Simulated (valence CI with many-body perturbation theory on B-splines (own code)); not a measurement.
## Fr⁸⁰⁺: what each term of the Hamiltonian does

Computed by valence CI with perturbative core correlation (CI+MBPT): five valence electrons over a frozen Dirac-Fock core [He], a basis of 9 s, 9 p, 8 d, 6 f, 3 g, 1 h functions for each j, with the one-electron correlation potential Σ1 (screened to all orders), the two-electron term Σ2, the three-electron term Σ3, Breit, model QED; selected single and double excitations, second order for the rest (own B-spline code, finite nucleus).

The last digits are not significant, and no measured levels were compared; by estimate large intervals hold to a few tenths of a per cent, small ones and those within an open d or f shell to about a per cent. Among the levels kept, up to 1200 cm⁻¹ of a level comes from second order outside the variational space, and about a tenth of that is noise between levels of different J, which matters for small intervals.

Each rung adds one term. CI alone is the Dirac-Coulomb CI over the frozen core; QED comes last and gives the full result, which names the levels. Energies are above (2s^2 2p1/2^2 2p3/2) J=3/2 on the same rung, in × 10³ cm⁻¹.

Levels are named by their leading jj configuration (3d3/2^4 stands for four electrons in 3d with j = 3/2), which in mixed levels can hold well under half, so a name can repeat and another be missing. Letters in brackets count levels of one name in rising energy.

| Level | CI alone | + Σ1 | + Σ2 | + Σ3 | + Breit | Full |
| --- | --- | --- | --- | --- | --- | --- |
| (2s^2 2p1/2 2p3/2^2) J=3/2 | 24455 | 24458 | 24459 | 24458 | 24151 | 24171 |
| (2s^2 2p1/2 2p3/2^2) J=5/2 | 24769 | 24772 | 24773 | 24772 | 24329 | 24349 |
| (2s^2 2p1/2 2p3/2^2) J=1/2 | 25163 | 25166 | 25167 | 25166 | 24897 | 24916 |
| (2s 2p1/2^2 2p3/2^2) J=5/2 | 28212 | 28211 | 28208 | 28207 | 28065 | 27824 |
| (2s 2p1/2^2 2p3/2^2) J=1/2 | 29154 | 29153 | 29151 | 29148 | 29150 | 28909 |
| (2s 2p1/2^2 2p3/2^2) J=3/2 | 29252 | 29251 | 29247 | 29244 | 29160 | 28918 |
| (2s^2 2p3/2^3) J=3/2 | 49728 | 49734 | 49735 | 49733 | 49128 | 49166 |
| (2s 2p1/2 2p3/2^3) J=3/2 [a] | 52884 | 52886 | 52885 | 52883 | 52518 | 52296 |
| (2s 2p1/2 2p3/2^3) J=5/2 | 53383 | 53385 | 53383 | 53380 | 52870 | 52648 |
| (2s 2p1/2 2p3/2^3) J=1/2 | 53953 | 53955 | 53952 | 53949 | 53590 | 53368 |
| (2s 2p1/2 2p3/2^3) J=3/2 [b] | 54069 | 54072 | 54068 | 54065 | 53632 | 53409 |
| (2p1/2^2 2p3/2^3) J=3/2 | 58070 | 58069 | 58061 | 58057 | 57920 | 57440 |
| (2s 2p3/2^4) J=1/2 | 78599 | 78604 | 78603 | 78600 | 77961 | 77758 |
| (2p1/2 2p3/2^4) J=1/2 | 82845 | 82847 | 82842 | 82838 | 82392 | 81927 |
| (2s^2 2p1/2^2 3s) J=1/2 | 97916 | 97918 | 97920 | 97918 | 97815 | 97853 |
| (2s^2 2p1/2^2 3p1/2) J=1/2 | 99027 | 99028 | 99030 | 99028 | 99002 | 98965 |
| (2s^2 2p1/2^2 3p3/2) J=3/2 | 106381 | 106383 | 106383 | 106381 | 106258 | 106227 |
| (2s^2 2p1/2^2 3d3/2) J=3/2 | 107272 | 107274 | 107275 | 107273 | 107147 | 107104 |
| (2s^2 2p1/2^2 3d5/2) J=5/2 | 109152 | 109154 | 109156 | 109154 | 108981 | 108941 |
| (2s^2 2p1/2 2p3/2 3s) J=3/2 [a] | 122611 | 122616 | 122617 | 122615 | 122174 | 122232 |
| (2s^2 2p1/2 2p3/2 3s) J=1/2 | 122715 | 122720 | 122721 | 122719 | 122276 | 122334 |
| (2s^2 2p1/2 2p3/2 3s) J=5/2 | 122881 | 122886 | 122887 | 122885 | 122326 | 122384 |
| (2s^2 2p1/2 2p3/2 3s) J=3/2 [b] | 122936 | 122941 | 122942 | 122940 | 122399 | 122458 |
| (2s^2 2p1/2 2p3/2 3p1/2) J=1/2 | 123699 | 123703 | 123705 | 123703 | 123340 | 123322 |
| (2s^2 2p1/2 2p3/2 3p1/2) J=3/2 [a] | 123788 | 123792 | 123792 | 123790 | 123386 | 123369 |
| (2s^2 2p1/2 2p3/2 3p1/2) J=5/2 | 123984 | 123989 | 123990 | 123988 | 123484 | 123466 |
| (2s^2 2p1/2 2p3/2 3p1/2) J=3/2 [b] | 124378 | 124382 | 124382 | 124380 | 123963 | 123944 |
| (2s 2p1/2^2 2p3/2 3s) J=5/2 | 125948 | 125949 | 125948 | 125946 | 125688 | 125485 |
| (2s 2p1/2^2 2p3/2 3s) J=3/2 [a] | 126228 | 126229 | 126228 | 126225 | 125987 | 125783 |
| (2s 2p1/2^2 2p3/2 3s) J=1/2 | 126872 | 126874 | 126872 | 126868 | 126665 | 126460 |
| (2s 2p1/2^2 2p3/2 3s) J=3/2 [b] | 126969 | 126970 | 126967 | 126964 | 126766 | 126561 |

(1) How does the ionisation energy move along the ladder, and which term matters most?

Answers

(1) CI alone 23603, + Σ1 23604, + Σ2 23604, + Σ3 23604, + Breit 23581, + QED 23576 eV. The largest step is Breit, -22 eV. NIST lists 23570 ± 150 eV (theoretical).

Cost: the run behind this took 5 min of wall time on one thread of Arm Neoverse N1. The host was shared, so the time is rough.
